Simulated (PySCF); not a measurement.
Input of a run (PBE0-D3(BJ)/def2-SVP geometry optimisation, gas phase (PySCF 2.14.0)), started from GFN2-xTB:
```
{"job": {"xc": "PBE0", "basis": "def2-SVP", "d3": "d3bj", "grid": 1, "maxiter": 40, "shake": 0.03, "kind": "geom"}, "charge": 0, "multiplicity": 1}
B      0.061220    -0.070860    -2.154890
N     -0.054240     0.006530    -0.487610
C     -0.077550     0.000390     0.634670
C      0.102900    -0.000450     2.067420
H     -1.027630    -0.064070     2.422520
H      0.482270     0.909940     2.434840
H      0.579530    -0.890560     2.423590
F      1.364140     0.019900    -2.452630
F     -0.652570     1.152370    -2.438850
F     -0.653420    -1.139940    -2.444660
```

Output (energies in Eh, forces in Eh/bohr):
```
step   0  E = -456.48805117  max force = 0.091737
step   1  E = -456.50602117  max force = 0.033750
step   2  E = -456.50810900  max force = 0.010754
step   3  E = -456.50834126  max force = 0.004174
step   4  E = -456.50839967  max force = 0.002630
step   5  E = -456.50843908  max force = 0.001409
step   6  E = -456.50845833  max force = 0.000924
step   7  E = -456.50845928  max force = 0.000353
optimisation converged
```

Q: Summarise the run.

A: The energy falls by 12.8 kcal/mol over 8 energy and gradient evaluations, the largest force component goes from 0.0917 to 3.5e-04 Eh/bohr, and the atoms move by 0.084 Å rms after alignment. The bond that changes most is B1–F9 (ends: boron bonded to 3 F and N; fluorine bonded to B), which shortens by 0.094 Å. Bonds longer at the end by more than 0.005 Å: 6 of 9; shorter: 2. Among the angles that change most is C3–C4–H5, from 100.2° to 109.6°. The energy never rose by more than 1e-6 Eh on the way. The first step brought 88 % of the lowering.

Q: What are the final bond lengths?

A: B1–N2 1.759 Å, B1–F8 1.350 Å, B1–F9 1.350 Å, B1–F10 1.351 Å, N2–C3 1.148 Å, C3–C4 1.446 Å, C4–H5 1.099 Å, C4–H6 1.099 Å, C4–H7 1.099 Å. Numbering counts from 1 in the input's order; the species is B(NCMe)F3 (`CC#N->B(F)(F)F`).

The run used 113 basis functions and 54 SCF cycles in all.

Whether it is a minimum is left open (no frequencies).

Time and hardware: the PBE0-D3(BJ)/def2-SVP geometry optimisation behind this (10 atoms in its input) needed 35 s (wall time) on one thread of Arm Neoverse V1, with a peak memory of 0.44 GiB. The host was shared with other jobs, which can slow a run.
